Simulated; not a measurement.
Values are calculated unless marked as measured or tabulated.
No III, 100 electrons, occupied as [Xe] 4f14 5d10 5f14 6p6 7p2 (not the ground configuration). Code: a radial shooting solver on a logarithmic mesh with Libxc functionals. Model: Dirac Kohn-Sham, PBEsol, spin-unpolarised, spherical densities, finite nucleus; open shells are shared between the two j in proportion to 2j + 1; Fermi nuclear charge, rms radius 5.9 fm (estimated from 0.836 A^(1/3) + 0.57 fm). Some entries of the table are withheld. Estimate them.

orbital      occ.  eigenvalue (eV)  <r> (bohr)
1s1/2           2        -149454.3     0.01163
2s1/2           2              (1)     0.04785
2p1/2           2        -28215.21     0.03805
2p3/2           4        -21732.25     0.04974
3s1/2           2        -7596.527      0.1254
3p1/2           2        -7179.960      0.1169
3p3/2           4        -5646.522      0.1378
3d3/2           4        -4990.831         (2)
3d5/2           6        -4700.821         (3)
4s1/2           2        -2064.787      0.2701
4p1/2           2        -1868.618         (4)
4p3/2           4        -1448.608         (5)
4d3/2           4        -1139.330      0.2992
4d5/2           6        -1065.649      0.3104
4f5/2           6        -657.8712         (6)
4f7/2           8        -637.1625         (7)
5s1/2           2        -499.9662      0.5463
5p1/2           2        -417.6056      0.5611
5p3/2           4        -306.8508      0.6440
5d3/2           4        -186.4326      0.7005
5d5/2           6        -170.1822      0.7284
6s1/2           0         -93.0209       1.190
6p1/2           2         -67.6096       1.306
6p3/2           4         -49.2374       1.549
5f5/2           6              (8)         (9)
5f7/2           8             (10)        (11)
6d3/2           0         -21.6407       2.143
6d5/2           0         -20.2644       2.255
7p1/2    0.666667         -16.1431       3.342
7p3/2     1.33333         -13.6099       3.826

Answer. 
(1) 2s1/2 eigenvalue (eV): -29098.31
(2) 3d3/2 <r> (bohr): 0.1180
(3) 3d5/2 <r> (bohr): 0.1240
(4) 4p1/2 <r> (bohr): 0.2666
(5) 4p3/2 <r> (bohr): 0.3061
(6) 4f5/2 <r> (bohr): 0.2921
(7) 4f7/2 <r> (bohr): 0.2974
(8) 5f5/2 eigenvalue (eV): -37.0880
(9) 5f5/2 <r> (bohr): 0.9840
(10) 5f7/2 eigenvalue (eV): -34.6026
(11) 5f7/2 <r> (bohr): 1.013

Run time: the run behind this took 0.29 s of wall time on one thread (processor not recorded).
